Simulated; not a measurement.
Reactions of C2H7SSb (`[CH3][SbH][CH2]S`).

Program: an electronic-structure code. Geometries: PBE0-D4/def2-TZVP. ΔE: electronic, gas phase. CBS: MP2 limit from def2 TZ/QZ plus the TZ coupled-cluster correction, frozen cores. This one scheme is used for every species. def2 core potentials past Kr. For Sb outer-core shells are correlated without core-valence functions, which leaves a few kJ/mol of doubt a bond. One conformer a species, not always the lowest.

(1) Order these by ΔE at CCSD(T)/CBS, lowest first. (Estimate.)
A. `[CH3][SbH][CH2]S` + `[SiH3]SS` → `CSS[SiH3]` + `S[CH2][SbH2]`
B. `[CH3][SbH][CH2]S` + H₂O → `OCS` + `[CH3][SbH2]`
C. `[CH3][SbH][CH2]S` + `[F][AlH2]` → `[F][AlH][CH2]S` + `[CH3][SbH2]`
D. `[CH3][SbH][CH2]S` + `C[O][Al]([OH])[F]` → `C[O][Al]([F])[O]C` + `S[CH2][SbH2]`

Largest T1 diagnostic: 0.013, for `[CH3][SbH2]`.

## Answers

(1) C (-12.9 kJ/mol), A (+25.0 kJ/mol), B (+80.1 kJ/mol), D (+98.7 kJ/mol).

Wall times of runs on species here: PBE0-D4/def2-TZVP vibrational analysis (10 runs), 0.8 s to 4 min each. They ran on 2 to 4 threads of various AMD EPYC, Arm Neoverse and Intel Xeon processors (where recorded). Some shared hosts; development build.
